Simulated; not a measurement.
Results of a calculation; reference values are marked as such.
Species: Pa2+. Configuration: [Rn] 5f2 6d1. Level of theory: Dirac Kohn-Sham, XLYP, spin-unpolarised, spherical densities, finite nucleus; open shells fill j = l - 1/2 first; Fermi nuclear charge, rms radius 5.6995 fm (a radial shooting solver on a logarithmic mesh with Libxc functionals).

Normalised radial functions P(r) = r R(r) (large component), r in bohr:

| r | 6p1/2 | 5f7/2 |
|---|---|---|
| 0.003133 | 0.0302 | 0.0000 |
| 0.00428 | 0.0419 | 0.0000 |
| 0.005894 | 0.0588 | 0.0000 |
| 0.008052 | 0.0810 | 0.0000 |
| 0.01109 | 0.1096 | 0.0001 |
| 0.01515 | 0.1404 | 0.0004 |
| 0.0207 | 0.1648 | 0.0012 |
| 0.0285 | 0.1649 | 0.0037 |
| 0.03894 | 0.1153 | 0.0102 |
| 0.05362 | -0.0026 | 0.0269 |
| 0.07326 | -0.1531 | 0.0634 |
| 0.1009 | -0.2348 | 0.1354 |
| 0.1378 | -0.1149 | 0.2428 |
| 0.1883 | 0.1730 | 0.3562 |
| 0.2593 | 0.3281 | 0.3925 |
| 0.3542 | 0.0552 | 0.2510 |
| 0.4878 | -0.4064 | -0.0930 |
| 0.6665 | -0.4071 | -0.4990 |
| 0.9178 | 0.2072 | -0.7829 |
| 1.254 | 0.8040 | -0.8221 |
| 1.713 | 0.8754 | -0.6753 |
| 2.359 | 0.5265 | -0.4477 |
| 3.223 | 0.1898 | -0.2451 |
| 4.438 | 0.0359 | -0.1018 |
| 6.063 | 0.0032 | -0.0294 |
| 8.35 | 0.0001 | -0.0044 |
| 11.41 | 0.0000 | -0.0003 |

6p1/2: eigenvalue -40.948 eV, 4 radial nodes at r = 0.0533, 0.158, 0.368, 0.839 bohr, <r> = 1.69 bohr, 90 % of the charge inside 2.43 bohr. 5f7/2 (empty): eigenvalue -14.243 eV, 1 radial node at r = 0.453 bohr, <r> = 1.59 bohr, 90 % of the charge inside 2.61 bohr.

Run time: the calculation behind this needed 0.22 s of wall time on one thread of AMD EPYC 7R43. The host was shared with other jobs.
